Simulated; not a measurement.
Lu II, 70 electrons, occupied as [Xe] 4f14 6s2 (the NIST ground configuration).

Method: scalar-relativistic Kohn-Sham, AM05, spin-polarised, spherical densities, finite nucleus; Fermi nuclear charge, rms radius 5.37 fm; computed with a radial shooting solver on a logarithmic mesh with Libxc functionals.

Energy parts (hartree):
part                       energy
total                 -14552.7984
kinetic                15893.6693
electron-nucleus      -35843.5851
Hartree                 5688.5130
exchange-correlation    -291.3955

Orbitals (lengths in bohr, moments of r in powers of bohr; <r^-3> diverges for s and p1/2; r(90%) holds 90 % of the orbital's charge):
orbital  occ.  eigenvalue (hartree)  <r^-3>       <r^4>      <r>  r(90%)
1s          2             -2321.926       -   7.087e-07  0.01933  0.0351
2s          2             -395.5892       -   0.0001083  0.08189   0.127
2p          6             -348.2254   16840  0.00008354  0.07294   0.119
3s          2             -89.88233       -    0.004037   0.2128   0.312
3p          6             -75.66454    3693    0.004295   0.2124   0.318
3d         10             -58.55786   483.3    0.003337   0.1925   0.299
4s          2             -18.13141       -     0.09716   0.4783   0.687
4p          6             -13.46338   844.3      0.1295   0.5082   0.740
4d         10              -7.37036   93.24      0.1986   0.5478   0.824
5s          2              -2.57390       -       3.524    1.168    1.69
5p          6              -1.48788   108.3       7.455    1.383    2.04
4f         14              -0.68332   13.92       1.412   0.7209    1.24
6s          2              -0.40499       -       213.6    3.257    4.72
5d          0              -0.33813   4.318       86.17    2.357    3.77
6p          0              -0.23894   9.743       610.7    4.209    6.15

The highest occupied level is 6s at -11.020 eV. For comparison, the ionisation energy in NIST's Atomic Spectra Database is 14.13 eV (semi-empirical). In exact Kohn-Sham theory the highest level is minus the ionisation energy, but local and semilocal functionals leave it too shallow, through self-interaction and a potential that decays too fast; potentials with the right tail come closer.

Time and hardware: the calculation behind this took 0.43 s of wall time on one thread (processor not recorded).
